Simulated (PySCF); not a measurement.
The same groups moved round the core (thiophene fluoro+boryl). Gas-phase values, no solvent. One relaxed conformer stands for each flexible species; it need not be the lowest. Strings in code marks are SMILES.

The S1 excitation (TDA) from two functionals at the same geometries (B3LYP-D3(BJ)/def2-SVP), both in PySCF: PBE-D3(BJ)/def2-TZVP and B3LYP-D3(BJ)/def2-TZVP. B3LYP has the VWN-RPA correlation part, as in Gaussian. Excitations are Tamm–Dancoff values on a coarser integration grid. The basis has no diffuse functions, so Rydberg states are missing or too high.

| species | PBE-D3(BJ)/def2-TZVP (eV) |
|---|---|
| `Bc1ccc(F)s1` | 4.54 |
| `Fc1sccc1B` | 3.83 |
| `Bc1cscc1F` | 3.64 |
| `Bc1c(ccs1)F` | 4.17 |

Question: What does B3LYP-D3(BJ)/def2-TZVP give for each?

Answer: 
- `Bc1ccc(F)s1`: 4.82
- `Fc1sccc1B`: 4.29
- `Bc1cscc1F`: 4.16
- `Bc1c(ccs1)F`: 4.57
Over these rows, drawn at random from the members with no instability flagged (it was tested for open shells, ions and some series alone), PBE minus B3LYP-D3(BJ): mean -0.41 eV, from -0.51 eV to -0.28 eV.
